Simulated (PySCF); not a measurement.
# Spinor energies of Rn⁸⁰⁺ (radon, charge +80)

Start: [He] 2s2 2p2; 2p1/2 filled at m_j = -1/2, +1/2. Calculated with PySCF 2.14 in an even-tempered Gaussian basis (16 s from 74 bohr⁻², ratio 2.4; 13 p from 97 bohr⁻², ratio 2.4; 5 d from 310 bohr⁻², ratio 2.6; 4 f from 470 bohr⁻², ratio 2.6): generalised Hartree-Fock with the X2C-1e Hamiltonian and a Gaussian nucleus; one run each with spin-orbit coupling (SO) switched off, then screened by Boettger's factors.

```json
{"spinor shell": "1s1/2", "electrons": "2", "ε, spin-free (eV)": "-108850.8", "ε, screened SO (eV)": "-108715.8", "weight of nominal j (screened SO)": "1.000", "rms radius, screened SO (bohr)": "0.0168"}
{"spinor shell": "2s1/2", "electrons": "2", "ε, spin-free (eV)": "-26765.1", "ε, screened SO (eV)": "-26723.3", "weight of nominal j (screened SO)": "1.000", "rms radius, screened SO (bohr)": "0.0662"}
{"spinor shell": "2p1/2", "electrons": "2", "ε, spin-free (eV)": "-24285.3", "ε, screened SO (eV)": "-26365.3", "weight of nominal j (screened SO)": "1.000", "rms radius, screened SO (bohr)": "0.0553"}
```

| quantity | spin-free | screened SO |
| --- | --- | --- |
| E (hartree) | -12078.84864 | -12235.11801 |
| M_J | 0 | 0 |
| ⟨J²⟩ | 2.000 | 0.000 |
| ⟨L²⟩ | 2.000 | 1.333 |
| ⟨S²⟩ | 2.000 | 1.333 |

Breit and QED terms are absent; they matter most for the inner s and p1/2 levels.

Densities and radii are taken from the X2C orbitals without a picture-change correction, which distorts them close to the nucleus.

Without spin-orbit coupling the j labels of p, d and f shells carry no meaning; the spin-free column gives the mean over the occupied spinors of each nl shell.

Time and hardware: of two timed runs behind this, the shorter needed 3.5 s of wall time and the longer 7.7 s, on one thread of Arm Neoverse V1. The hosts were shared, so the times are rough. Work shared with other runs, such as the integrals, isn't counted.
